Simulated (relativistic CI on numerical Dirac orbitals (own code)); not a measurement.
**Slater and spin-orbit integrals, Sg XX**

These numbers are calculated, not measured: Dirac-Coulomb-Breit CI, KLI orbitals optimised for each configuration, QED by a radiative potential, unscaled Slater integrals (own radial code, finite nucleus).

Slater integrals F^k, G^k are unscaled and averaged over j, outside the closed core [Kr] 4d10 4f14 5p6 5d10; ζ comes from projecting the Hamiltonian with its Breit term on Σ l·s of the shell.

- 5s2 5f7 6s2: F^2(5f,5f) = 141350, F^4(5f,5f) = 95618, F^6(5f,5f) = 71647, ζ(5f) = 10443 cm⁻¹; <r>(5f) = 0.7256, <r^2>(5f) = 0.6 (bohr units).
- 5s2 5f9: F^2(5f,5f) = 140280, F^4(5f,5f) = 94854, F^6(5f,5f) = 71047, ζ(5f) = 10126 cm⁻¹; <r>(5f) = 0.7316, <r^2>(5f) = 0.6099 (bohr units).
- 5s2 5f8 6s: F^2(5f,5f) = 140800, F^4(5f,5f) = 95224, F^6(5f,5f) = 71337, ζ(5f) = 10284, G^3(5f,6s) = 57025 cm⁻¹; <r>(5f) = 0.7286, <r^2>(5f) = 0.6051, <r>(6s) = 0.9481, <r^2>(6s) = 0.9957 (bohr units).

Averages of the first 7 configurations, taken without configuration mixing, which lowers the lowest level and can move excited configurations by several eV; other configurations of the list can lie among them:

```tsv
Configuration	Parity	States	Average energy above the lowest level (eV)
5s2 5f7 6s2	odd	3432	20.6
5s2 5f9	odd	2002	83.1
5s2 5f8 6s	even	6006	50.7
5s2 5f6 6s2 7s	even	6006	176.9
5s2 5f5 6s2 7s2	odd	2002	341.9
5s2 5f7 7s2	odd	3432	393.6
5f9 6s2	odd	2002	1215.9
```

Timing: the run behind this took 2.1 s (wall time) on one thread (processor not recorded).
